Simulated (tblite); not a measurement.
Parent: `[CH:1]#[C:2][SiH2:3][PH:4][SiH2:5][CH3:6]` with C2–Si3–P4–Si5 162°, Si3–P4–Si5–C6 -163°, C3H9PSi2.

Computed geometry: GFN2-xTB, gas phase. One conformer each, not checked by frequencies here.

```json
{"coordinate of the parent": "C1≡C2", "value": "1.203 Å"}
{"coordinate of the parent": "C2–Si3", "value": "1.850 Å"}
{"coordinate of the parent": "Si3–P4", "value": "2.238 Å"}
{"coordinate of the parent": "P4–Si5", "value": "2.237 Å"}
{"coordinate of the parent": "Si5–C6", "value": "1.898 Å"}
{"coordinate of the parent": "C1–C2–Si3", "value": "178.0°"}
{"coordinate of the parent": "C2–Si3–P4", "value": "106.7°"}
{"coordinate of the parent": "Si3–P4–Si5", "value": "101.4°"}
{"coordinate of the parent": "P4–Si5–C6", "value": "107.8°"}
```

Problem. How does the shared frame change in `[CH3:1][SiH2:2][PH:3][SiH2:4][C:5]#[C:6][CH2:7][F:8]` with C1–Si2–P3–Si4 169°, Si2–P3–Si4–C5 -168°, C4H10FPSi2? Atoms pair as C1 = C6, C2 = C5, Si3 = Si4, P4 = P3, Si5 = Si2, C6 = C1 (parent first).

Solution. 
| parent | relative | value in the relative | change |
| --- | --- | --- | --- |
| C1≡C2 | C6≡C5 | 1.205 Å | +0.002 |
| C2–Si3 | C5–Si4 | 1.850 Å | 0.000 |
| Si3–P4 | Si4–P3 | 2.237 Å | -0.001 |
| P4–Si5 | P3–Si2 | 2.238 Å | +0.001 |
| Si5–C6 | Si2–C1 | 1.898 Å | 0.000 |
| C1–C2–Si3 | C6–C5–Si4 | 176.3° | -1.7 |
| C2–Si3–P4 | C5–Si4–P3 | 105.6° | -1.1 |
| Si3–P4–Si5 | Si4–P3–Si2 | 101.3° | -0.1 |
| P4–Si5–C6 | P3–Si2–C1 | 107.4° | -0.4 |

No shared bond changes by more than 0.004 Å. Bonds of the relative outside the shared frame: C6–C7 1.450, C7–F8 1.378 Å. Point group C1 → C1.

Problem. How does the shared frame change in `[CH3:1][SiH2:2][PH:3][SiH2:4][C:5]#[C:6][CH:7]=[O:8]` with C1–Si2–P3–Si4 -77°, Si2–P3–Si4–C5 -163°, C4H9OPSi2? Atoms pair as C1 = C6, C2 = C5, Si3 = Si4, P4 = P3, Si5 = Si2, C6 = C1 (parent first).

Solution. 
```
    parent    relative  value in the relative  change
     C1≡C2       C6≡C5                1.211 Å  +0.008
    C2–Si3      C5–Si4                1.852 Å  +0.002
    Si3–P4      Si4–P3                2.237 Å  -0.001
    P4–Si5      P3–Si2                2.242 Å  +0.005
    Si5–C6      Si2–C1                1.897 Å  -0.001
 C1–C2–Si3   C6–C5–Si4                 175.5°    -2.5
 C2–Si3–P4   C5–Si4–P3                 104.3°    -2.4
Si3–P4–Si5  Si4–P3–Si2                 101.9°    +0.5
 P4–Si5–C6   P3–Si2–C1                 107.0°    -0.8
```

Of the parent's bonds, C1–C2 changes most (+0.008 Å). Bonds of the relative outside the shared frame: C6–C7 1.427, C7=O8 1.203 Å. Point group C1 → C1.

Problem. How does the shared frame change in `[CH2:1]=[CH:2][CH2:3][C:4]#[C:5][SiH2:6][PH:7][SiH2:8][CH3:9]` with C1–C2–C3–C4 -3°, C5–Si6–P7–Si8 153°, Si6–P7–Si8–C9 72°, C6H13PSi2? Atoms pair as C1 = C4, C2 = C5, Si3 = Si6, P4 = P7, Si5 = Si8, C6 = C9 (parent first).

Solution. 
```json
{"parent": "C1≡C2", "relative": "C4≡C5", "value in the relative": "1.206 Å", "change": "+0.003"}
{"parent": "C2–Si3", "relative": "C5–Si6", "value in the relative": "1.843 Å", "change": "-0.007"}
{"parent": "Si3–P4", "relative": "Si6–P7", "value in the relative": "2.242 Å", "change": "+0.004"}
{"parent": "P4–Si5", "relative": "P7–Si8", "value in the relative": "2.234 Å", "change": "-0.003"}
{"parent": "Si5–C6", "relative": "Si8–C9", "value in the relative": "1.898 Å", "change": "0.000"}
{"parent": "C1–C2–Si3", "relative": "C4–C5–Si6", "value in the relative": "177.4°", "change": "-0.6"}
{"parent": "C2–Si3–P4", "relative": "C5–Si6–P7", "value in the relative": "107.0°", "change": "+0.3"}
{"parent": "Si3–P4–Si5", "relative": "Si6–P7–Si8", "value in the relative": "102.0°", "change": "+0.6"}
{"parent": "P4–Si5–C6", "relative": "P7–Si8–C9", "value in the relative": "108.0°", "change": "+0.2"}
```

Of the parent's bonds, C2–Si3 changes most (-0.007 Å). Bonds of the relative outside the shared frame: C1=C2 1.319, C2–C3 1.504, C3–C4 1.448 Å. Point group C1 → C1.

Cost: 4 timed runs behind this (GFN2-xTB geometry optimisation; inputs of 15 to 22 atoms) took 1.4 to 3.2 s of wall time each, on one thread of Arm Neoverse N1. The hosts were shared with other jobs, which can slow a run.
